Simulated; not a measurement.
Cf29+, 69 electrons, occupied as [Xe] 4f14 5d1.

Method: Dirac Kohn-Sham, exchange-only PBE, spin-unpolarised, spherical densities, finite nucleus; open shells fill j = l - 1/2 first; Fermi nuclear charge, rms radius 5.84 fm (estimated from 0.836 A^(1/3) + 0.57 fm); computed with a radial shooting solver on a logarithmic mesh with Libxc functionals.

Energy parts (eV):
| part | energy |
|---|---|
| total | -890455.38 |
| kinetic | 1132911.53 |
| electron-nucleus | -2279868.75 |
| Hartree | 270149.69 |
| exchange | -13647.86 |

Orbitals (lengths in bohr, moments of r in powers of bohr):
| orbital | occ. | eigenvalue (eV) | <1/r> | small-component weight |
|---|---|---|---|---|
| 1s1/2 | 2 | -135930.0 | 137.7 | 1.48e-01 |
| 2s1/2 | 2 | -26679.98 | 35.37 | 3.53e-02 |
| 2p1/2 | 2 | -25847.79 | 35.41 | 3.55e-02 |
| 2p3/2 | 4 | -20580.93 | 24.53 | 2.92e-02 |
| 3s1/2 | 2 | -7464.316 | 12.78 | 1.23e-02 |
| 3p1/2 | 2 | -7077.105 | 12.71 | 1.22e-02 |
| 3p3/2 | 4 | -5840.730 | 9.822 | 1.04e-02 |
| 3d3/2 | 4 | -5229.171 | 9.726 | 1.03e-02 |
| 3d5/2 | 6 | -4987.591 | 9.185 | 9.82e-03 |
| 4s1/2 | 2 | -2539.898 | 5.518 | 4.61e-03 |
| 4p1/2 | 2 | -2360.159 | 5.416 | 4.51e-03 |
| 4p3/2 | 4 | -2022.846 | 4.429 | 3.80e-03 |
| 4d3/2 | 4 | -1737.823 | 4.263 | 3.60e-03 |
| 4d5/2 | 6 | -1676.619 | 4.074 | 3.43e-03 |
| 4f5/2 | 6 | -1302.207 | 3.846 | 3.11e-03 |
| 4f7/2 | 8 | -1285.082 | 3.775 | 3.04e-03 |
| 5s1/2 | 2 | -1129.854 | 2.645 | 1.78e-03 |
| 5p1/2 | 2 | -1052.453 | 2.560 | 1.70e-03 |
| 5p3/2 | 4 | -950.0685 | 2.215 | 1.49e-03 |
| 5d3/2 | 1 | -830.1302 | 2.076 | 1.35e-03 |
| 5d5/2 | 0 | -811.9092 | 2.013 | 1.31e-03 |

The highest occupied level is 5d3/2 at -830.13 eV. The density falls to 0.001 e/bohr^3 at r = 1.45 bohr. The electron density at the nucleus is 1.028e+07 e/bohr^3. Summed over all electrons, <r^2> = 7.633 bohr^2, which gives a Langevin (diamagnetic) susceptibility term of -6.05 x 10^-6 cm^3/mol. For comparison, the ionisation energy in NIST's Atomic Spectra Database is 847 eV (theoretical). In exact Kohn-Sham theory the highest level is minus the ionisation energy, but local and semilocal functionals leave it too shallow, through self-interaction and a potential that decays too fast; potentials with the right tail come closer.

Beside tabulated values, note that spin-unpolarised runs miss the spin-polarisation part of the exchange energy of open shells.

Run time: the calculation behind this took 0.15 s of wall time on one thread (processor not recorded).
